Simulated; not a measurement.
Z-matrix (Å, degrees):
```
C
C 1 1.529
H 1 1.093 2 110.5
H 1 1.093 2 110.5 3 -119.5
H 1 1.094 2 111.4 3 120.5
C 2 1.525 1 109.7 3 179.4
C 2 1.523 1 109.6 3 -60.2
N 2 1.462 1 110.7 3 59.9
H 6 1.092 2 110.4 1 179.4
H 6 1.094 2 110.6 1 -60.9
H 6 1.093 2 111.1 1 58.7
H 7 1.092 2 110.9 1 179.8
H 7 1.092 2 110.3 1 -59.9
H 7 1.095 2 111.4 1 59.1
Si 8 1.718 2 127.2 1 -85.0
H 8 1.009 2 112.4 1 68.8
H 15 1.495 8 114.8 2 50.8
H 15 1.486 8 105.6 2 170.2
H 15 1.488 8 112.2 2 -70.7
```

The species carries charge 0 and has multiplicity 1.

(1) List the B3LYP/def2-TZVPP orbital energies in eV (the Gaussian-basis code of the program). (An estimate is asked.)

Answers

(1) The calculation gave: Occupied: -1798.80, -388.89, -277.98, -276.59, -276.51, -276.46, -143.29, -98.63, -98.60, -98.60, -24.38, -20.96, -18.98, -18.85, -15.56, -14.42, -13.12, -12.34, -12.26, -11.33, -10.91, -10.46, -10.12, -9.99, -9.49, -9.25, -9.17, -8.98, -6.50. Lowest empty: 0.25, 1.23, 1.46, 1.61, 1.70, 1.95, 2.21, 2.36.

B3LYP here is the variant with VWN-RPA as its local correlation; programs differ in this.
